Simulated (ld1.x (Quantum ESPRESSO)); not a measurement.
# Th ultrasoft: all-electron and pseudo phase curves

- Element: Th (Z = 90)
- Generator: ld1.x (Quantum ESPRESSO) 7.5
- Type: ultrasoft
- Functional: Wu–Cohen
- Relativity: scalar-relativistic
- Frozen core: [Xe] 4f14 5d10 6s2
- Valence charge: 10
- Reference configuration: 5f0 6p6 6d2 7s0 7p0 (charge +2)
- Partial waves: 7s (bound, empty): rcut 2.75, rcutus 3.30 bohr; 7s channel at 0.3 Ry: rcut 2.75, rcutus 3.30 bohr; 6p (bound): rcut 2.35, rcutus 2.55 bohr; 7p (bound, empty): rcut 2.35, rcutus 2.55 bohr; 6d (bound): rcut 2.10, rcutus 2.90 bohr; 6d channel at 0.8 Ry: rcut 2.10, rcutus 2.90 bohr; 5f (bound, empty): rcut 1.35, rcutus 1.85 bohr; 5f channel at 2.65 Ry: rcut 1.35, rcutus 1.85 bohr
- Local potential: all-electron potential smoothed inside 2.70 bohr (lloc = -1)
- Core correction: none
- Augmentation charge: built from norm-conserving waves at rcut, not smoothed further

The phase is arctan(r·u′/u) with u = r·R(r), unwrapped; energies in Ry, scanned from -5 to 5 Ry. A pole is an energy at which the radial function vanishes at the test radius. The pseudo phase is shifted by a multiple of π to meet the all-electron one at the reference energy, and phase errors are pseudo minus all-electron; the curves can meet again beyond the range given. Levels narrower than the energy grid can be missing from the lists of poles. n/a: not evaluated, since a narrow level or a reset projector energy made the automatic matching unsafe.

Question: For each channel, where are the poles, and over which energies does the pseudopotential scatter like the atom?

Answer:

| channel | radius (bohr) | reference energy (Ry) | poles, all-electron | poles, pseudo | unbroken range about the reference energy with phases within 0.05 rad | phase error 1 Ry above the reference energy (rad) |
| --- | --- | --- | --- | --- | --- | --- |
| s | 3.60 | -1.10 | -4.31, 0.17 | 0.17, 3.52 | n/a | n/a |
| p | 3.60 | -0.74 | -2.59, 1.41 | -2.72, -2.56, 2.23 | not even at the reference energy | +0.553 |
| d | 3.60 | -1.09 | -0.66, 3.38 | -0.66, 3.63 | -1.9 to 4.7 | +0.000 |
| f | 3.60 | -1.22 | -1.17, 1.69 | -1.17, 1.89, 3.60 | below -0.3 | +0.060 |

A Bessel basis up to 400 Ry misses an occupied level by 0.61 Ry, so cutoffs and ghosts were not judged. Its overlap operator is not positive definite in a basis up to 400 Ry (lowest eigenvalue d -0.40), so the file is unfit for use: the generalised eigenproblem breaks down once the basis is large enough, and its test numbers describe a broken file.

Phases in the p channel:

| E (Ry) | all-electron | pseudo |
| --- | --- | --- |
| -5.00 | 1.422 | 4.563 |
| -4.74 | 1.416 | 4.556 |
| -4.48 | 1.409 | 4.549 |
| -4.22 | 1.400 | 4.539 |
| -3.96 | 1.390 | 4.527 |
| -3.70 | 1.376 | 4.511 |
| -3.44 | 1.357 | 4.485 |
| -3.18 | 1.324 | 4.435 |
| -2.92 | 1.230 | 4.215 |
| -2.66 | -1.344 | -1.344 |
| -2.40 | -1.707 | -1.663 |
| -2.14 | -1.769 | -1.724 |
| -1.88 | -1.814 | -1.763 |
| -1.62 | -1.863 | -1.799 |
| -1.36 | -1.929 | -1.840 |
| -1.10 | -2.036 | -1.893 |
| -0.84 | -2.241 | -1.970 |
| -0.58 | -2.738 | -2.100 |
| -0.32 | -3.652 | -2.359 |
| -0.06 | -4.202 | -2.951 |
| 0.20 | -4.427 | -3.775 |
| 0.46 | -4.540 | -4.215 |
| 0.72 | -4.609 | -4.412 |
| 0.98 | -4.656 | -4.518 |
| 1.24 | -4.692 | -4.584 |
| 1.50 | -4.723 | -4.630 |
| 1.76 | -4.749 | -4.664 |
| 2.02 | -4.775 | -4.693 |
| 2.28 | -4.802 | -4.717 |
| 2.54 | -4.832 | -4.739 |
| 2.80 | -4.870 | -4.761 |
| 3.06 | -4.920 | -4.783 |
| 3.32 | -4.997 | -4.807 |
| 3.58 | -5.138 | -4.835 |
| 3.84 | -5.474 | -4.870 |
| 4.10 | -6.395 | -4.917 |
| 4.36 | -7.205 | -4.989 |
| 4.62 | -7.488 | -5.115 |
| 4.88 | -7.612 | -5.398 |

Timing: the calculation behind this took 1.6 s of wall time on one thread (processor not recorded).
